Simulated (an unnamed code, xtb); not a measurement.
## C6H10N+: 3 structures ranked

3 gas-phase structures of C6H10N+, from a drawn sample of its isomers (lower ones may exist). Each was relaxed with GFN2-xTB; where two conformers were screened, the lower at r2SCAN-D4/def2-SVP is listed:

A. `CC#[N+]CC1CC1`, a singlet
B. `C=C(C)C[N+]#CC`, a singlet
C. `C=C1C=[N+](C)CC1`, a singlet

Question: Which do you expect lowest at r2SCAN-D4/def2-SVP, and how would the others follow?

Answer: Calculated order at r2SCAN-D4/def2-SVP: C (0.0), B (29.2), A (31.7) kcal/mol.

Energies above the lowest of each column, in kcal/mol; the last columns are at B3LYP/def2-SVP geometries:

```json
{"structure": "C", "GFN2-xTB": "0.0", "HF/STO-3G": "0.0", "r2SCAN-D4/def2-SVP": "0.0", "B3LYP/def2-SVP": "0.0", "CCSD(T)/def2-SVP + ΔMP2/def2-TZVPP": "0.0"}
{"structure": "B", "GFN2-xTB": "30.8", "HF/STO-3G": "49.3", "r2SCAN-D4/def2-SVP": "29.2", "B3LYP/def2-SVP": "23.9", "CCSD(T)/def2-SVP + ΔMP2/def2-TZVPP": "23.1"}
{"structure": "A", "GFN2-xTB": "28.9", "HF/STO-3G": "44.9", "r2SCAN-D4/def2-SVP": "31.7", "B3LYP/def2-SVP": "29.7", "CCSD(T)/def2-SVP + ΔMP2/def2-TZVPP": "29.8"}
```

Every level run on C puts it lowest or level with the lowest. Flexible structures stand in one conformer each, not always the lowest. A keeps a small imaginary mode. ΔMP2 is the change of the MP2 energy from the smaller to the larger basis.

Programs: unnamed code, xtb 6.7.1.

Wall-clock times with 17 atoms in the input: unnamed code (15 runs), 0.18 to 39 s each. They ran on 4 threads of Arm Neoverse V1. The times give a sense of scale. The hosts were shared, so the times are rough. The unnamed code was a development build.
